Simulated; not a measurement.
A set of 12 reactions (ligand exchange), with CCSD(T)/CBS values in kJ/mol:

```json
{"reaction": "`[F][Hf]([F])([Cl])[Cl]` + NH₃ → `[NH2][Hf]([F])([F])[Cl]` + HCl", "ΔE": "89.0"}
{"reaction": "`[NH2][SnH2][Br]` + HCl → `[Cl][SnH2][Br]` + NH₃", "ΔE": "-93.8"}
{"reaction": "`N[Si](F)(F)[SiH3]` + HCl → `N[Si](F)(F)Cl` + SiH₄", "ΔE": "-111.9"}
{"reaction": "`[CH3][SnH]([OH])[OH]` + NH₃ → `[CH3][SnH]([NH2])[OH]` + H₂O", "ΔE": "28.4"}
{"reaction": "`FC(F)(F)COBCl` + NH₃ → `NBCl` + `OCC(F)(F)F`", "ΔE": "-1.0"}
{"reaction": "`C[SiH2][AlH][OH]` + `C[SeH]` → `C[Se][AlH][OH]` + `C[SiH3]`", "ΔE": "-121.6"}
{"reaction": "`F[Si]1(Cl)CO[SiH2]1` + NH₃ → `N[Si]1(F)CO[SiH2]1` + HCl", "ΔE": "42.1"}
{"reaction": "`CB(C)BN` + HCl → `CB(C)Cl` + `BN`", "ΔE": "-134.9"}
{"reaction": "`[OH][GaH][CH]=S` + `[NH2][InH2]` → `[OH][GaH][NH][InH2]` + `C=S`", "ΔE": "-62.1"}
{"reaction": "`CB(O)OCF` + CH₃OH → `COB(C)O` + `OCF`", "ΔE": "-8.1"}
{"reaction": "`O[SiH]1C=N1` + HBr → `Br[SiH]1C=N1` + H₂O", "ΔE": "3.8"}
{"reaction": "`[F][In]([F])[F]` + `OCC(F)(F)F` → `[F][In]([F])[O]CC(F)(F)F` + H–F", "ΔE": "1.1"}
```

Isolated molecules relaxed with PBE0-D4/def2-TZVP; ΔE leaves out vibrations. CCSD(T)/CBS adds triple-zeta CCSD(T) − MP2 to the extrapolated MP2 energy (def2 sets, frozen cores). This one scheme is used for every species. DFT in def2-TZVPP. B3LYP here is the variant with VWN-RPA as its local correlation; programs differ in this. def2 core potentials past Kr. For Br, Ga, Hf, In, Se, Sn outer-core shells are correlated without core-valence functions, which leaves a few kJ/mol of doubt a bond. Scalar relativity is left out up to krypton. One conformer a species, not always the lowest. Close contacts that the SMILES don't draw, and that count in the energies: F···In 2.52 Å in `[F][In]([F])[O]CC(F)(F)F`.

Give the mean, mean absolute and largest difference (level minus CCSD(T)/CBS, kJ/mol) for: PBE-D4, r2SCAN-D4, PBE0-D4, B2PLYP, PBE, r2SCAN, B3LYP, MP2/def2-TZVPP, SCS-MP2/def2-TZVPP, CCSD(T)/def2-TZVPP, HF/def2-QZVPP, SCS-MP2/def2-QZVPP, HF/CBS(def2), MP2/CBS(def2). (Best estimate.)

The calculation gave: 
| level | mean | mean absolute | largest |
| --- | --- | --- | --- |
| PBE-D4 | 4.6 | 7.2 | 16.1 |
| r2SCAN-D4 | 1.9 | 4.0 | 11.6 |
| PBE0-D4 | 2.8 | 5.1 | 12.8 |
| B2PLYP | 1.8 | 4.0 | 16.6 |
| PBE | 5.2 | 7.8 | 21.1 |
| r2SCAN | 1.9 | 4.5 | 13.6 |
| B3LYP | 3.7 | 5.9 | 24.7 |
| MP2/def2-TZVPP | -1.9 | 3.2 | -9.0 |
| SCS-MP2/def2-TZVPP | -0.5 | 4.0 | -8.5 |
| CCSD(T)/def2-TZVPP | 1.1 | 2.4 | 6.4 |
| HF/def2-QZVPP | 1.5 | 9.4 | 29.8 |
| SCS-MP2/def2-QZVPP | -1.0 | 3.2 | -8.8 |
| HF/CBS(def2) | 1.5 | 9.4 | 29.9 |
| MP2/CBS(def2) | -3.1 | 4.0 | -11.1 |

The largest T1 diagnostic in the set is 0.018, for `[F][In]([F])[F]` (customary mark 0.02).

CCSD(T)/CBS is a level of theory with its own doubt, and the functionals carry their triple-zeta basis error, so these figures describe this set and don't rank the functionals.

Wall times of runs on species here (2 to 14 atoms): PBE-D4/def2-TZVPP single point (38 runs), 0.2 to 6 s each on 2 to 4 threads, plus one NVIDIA H100 GPU for 3 of the runs; PBE0-D4/def2-TZVPP single point (38 runs), 0.15 to 8.5 s each on 2 to 4 threads, plus one NVIDIA H100 GPU for 3 of the runs; CCSD(T)/def2-QZVPP single point (10 runs), 0.75 to 87 s each on 2 threads, plus one NVIDIA H100 GPU for one of the runs; MP2/def2-QZVPP single point (27 runs), 4.3 to 39 s each on 2 to 4 threads, plus one NVIDIA H100 GPU for 3 of the runs; CCSD(T)/def2-TZVPP single point (38 runs), 0.25 s to 6.4 min each on 2 to 4 threads, plus one NVIDIA H100 GPU for 4 of the runs; PBE0-D4/def2-TZVP vibrational analysis (32 runs), 0.8 s to 4.4 min each on 2 to 4 threads, plus one NVIDIA H100 GPU for one of the runs. They ran on various AMD EPYC, Arm Neoverse and Intel Xeon processors (where recorded). Some hosts and some GPUs were shared, and the program was a development build.
